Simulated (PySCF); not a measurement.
B(GeH3)(OH)2 (BGeH5O2), SMILES O[B](O)[GeH3]. Heavy atoms are numbered as in [B:1]([GeH3:2])([OH:6])[OH:8]. Hydrogens are named by the atom that carries them.

Geometry: ωB97X-D3(BJ)/def2-SVP. This is a generated structure with no PubChem entry under its InChIKey; it may be hypothetical. The values are those of a single conformer.

Computed with CAM-B3LYP/def2-TZVP (PySCF).

ESP charges are fitted to the potential on shells at 1.4 to 2.0 van der Waals radii. Atomic charges (e), one atom of each kind:

```
atom        Mulliken  meta-Löwdin  ESP fit    IAO  Löwdin
----------  --------  -----------  -------  -----  ------
B1              0.24            …     0.50   0.33   -1.05
Ge2 (GeH3)     -0.13         0.15    -0.07   0.24    0.38
H on Ge2       -0.01            …    -0.02  -0.08   -0.05
O6 (OH)        -0.36            …    -0.57  -0.54    0.20
H on O6         0.32         0.36     0.40   0.38    0.21
```

What belongs in the gaps? (The exact figures need the calculation; the answer reports its results.)


- B1, meta-Löwdin: 0.31
- H on Ge2, meta-Löwdin: -0.05
- O6 (OH), meta-Löwdin: -0.50
